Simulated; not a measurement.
The numbers below are computed, except where a source is named.
All-electron atom: Sc4+ in [He] 2s2 2p5 3s2 3p5 4s1 (not the ground configuration). Level of theory: Dirac Kohn-Sham, BLYP, spin-unpolarised, spherical densities, point nucleus; open shells fill j = l - 1/2 first (a radial shooting solver on a logarithmic mesh with Libxc functionals).

Spin-orbit splittings of the eigenvalues, e(l+1/2) - e(l-1/2), with zeta = 2 splitting/(2l+1) and mean radii in bohr:

shell  occ.  splitting (eV)  zeta (eV)  <r> j=l-1/2  <r> j=l+1/2
2p        5           4.890      3.260       0.2984       0.3009
3p        5          0.6924     0.4616        1.015        1.021

Run time: the calculation behind this needed 0.07 s of wall time on one thread of AMD EPYC 7R43. The host was shared with other jobs, which can slow a run.
